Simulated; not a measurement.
Start from `C#[C][Hf]([OH])([F])[F]` and change one atom or group to get `C#[C][Hf]([F])([F])[F]`.

PBE0-D4/def2-TZVP geometries, multiplicity 1. Each molecule was computed in one conformer, which needn't be the lowest.

Elements past krypton have def2 core potentials.

```
                                      property  `C#[C][Hf]([OH])([F])[F]`
          HOMO–LUMO gap (PBE0/def2-TZVPP) / eV                       7.09
             LUMO energy (PBE/def2-TZVPP) / eV                      -2.09
            LUMO energy (PBE0/def2-TZVPP) / eV                      -1.25
zero-point energy (PBE0-D4/def2-TZVP) / kJ/mol                       90.3
           HOMO energy (B3LYP/def2-TZVPP) / eV                      -8.07
size of the dipole moment (PBE/def2-TZVPP) / D                       2.33
```

**Question.** Give the same properties after the change, and the shifts. (Estimate.)

**Answer.** Computed: 
| property | `C#[C][Hf]([F])([F])[F]` | shift |
| --- | --- | --- |
| HOMO–LUMO gap (PBE0/def2-TZVPP) / eV | 7.06 | -0.03 |
| LUMO energy (PBE/def2-TZVPP) / eV | -2.52 | -0.43 |
| LUMO energy (PBE0/def2-TZVPP) / eV | -1.68 | -0.43 |
| zero-point energy (PBE0-D4/def2-TZVP) / kJ/mol | 63.3 | -27.0 |
| HOMO energy (B3LYP/def2-TZVPP) / eV | -8.49 | -0.42 |
| size of the dipole moment (PBE/def2-TZVPP) / D | 1.41 | -0.92 |

The zero-point energy changes by -27.0 kJ/mol with -3 modes. Dipoles are sizes alone; their direction can turn.

B3LYP here is the variant with VWN-RPA as its local correlation; programs differ in this.

Positive LUMOs are unbound, so they and the gaps depend on the basis.

Wall times of runs on species here (7 to 8 atoms): PBE0-D4/def2-TZVPP single point (2 runs), 2.7 to 2.8 s each; PBE0-D4/def2-TZVP relaxation (2 runs), 23 to 40 s each; PBE0-D4/def2-TZVP vibrational analysis (2 runs), 1.7 to 1.8 min each. They ran on 4 threads of Arm Neoverse V1 or Arm Neoverse V2. The hosts were shared, and the program was a development build.
